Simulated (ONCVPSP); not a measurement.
**How hard is this rhodium ONCV potential?**

ONCVPSP 4.0.1 input, shortened (lines: element, Z, core and valence counts, functional; n l f; lmax; l rc ep ncon nbas qcut; lloc lpopt rc5 dvloc0; l nproj debl; icmod fcfact rcfact), LDA (Perdew-Wang 92), scalar-relativistic:

```
  Rh 45.00    7    3  -001012      upf
    1    0    2.00
    2    0    2.00
    2    1    6.00
    3    0    2.00
    3    1    6.00
    3    2   10.00
    4    0    2.00
    4    1    6.00
    4    2    8.00
    5    0    0.50
    2
    0    2.40    0.00    4    7    2.30
    1    1.00    0.00    3    8    8.90
    2    1.90    0.00    3    7    8.10
    4    5    0.65    0.00
    0    2    2.60
    1    2    2.30
    2    2    2.60
    3    4.00    1.65
```

**Question.** For each optimised wave give the share of its norm inside rc, the residual kinetic energy above qcut (Ha) and the cutoffs (Ha) for errors of 10, 1, 0.1 and 0.01 mHa per electron.

**Answer.**

| wave | norm inside rc | residual KE | 10 mHa | 1 mHa | 0.1 mHa | 0.01 mHa |
| --- | --- | --- | --- | --- | --- | --- |
| 5s | 0.296 | 5.1e-03 | 2.2 | 6.7 | 16.9 | 20.6 |
| s projector 2 | 0.142 | 2.9e-01 | 8.7 | 19.1 | 23.2 | 26.7 |
| 4p | 0.450 | 6.8e-04 | 28.4 | 38.2 | 145.4 | 291.8 |
| p projector 2 | 0.060 | 2.1e-04 | 13.7 | 32.7 | 63.0 | 297.4 |
| 4d | 0.740 | 2.7e-07 | 17.7 | 22.2 | 25.9 | 28.7 |
| d projector 2 | 0.143 | 2.1e-06 | 18.8 | 23.7 | 27.6 | 30.6 |

The occupied waves need 38 Ha and 145 Ha for 1 and 0.1 mHa. Note: ghosts flagged at negative energy: s at -511.5 eV; GHOST(+) flagged for s at 0.72 eV, d at 324.4 eV. A true bound ghost makes a file unfit for plane-wave use. 1 of 4 tests not solved or not reliable.

Cost: the ONCVPSP run behind this took 5.6 s of wall time on one thread (processor not recorded).
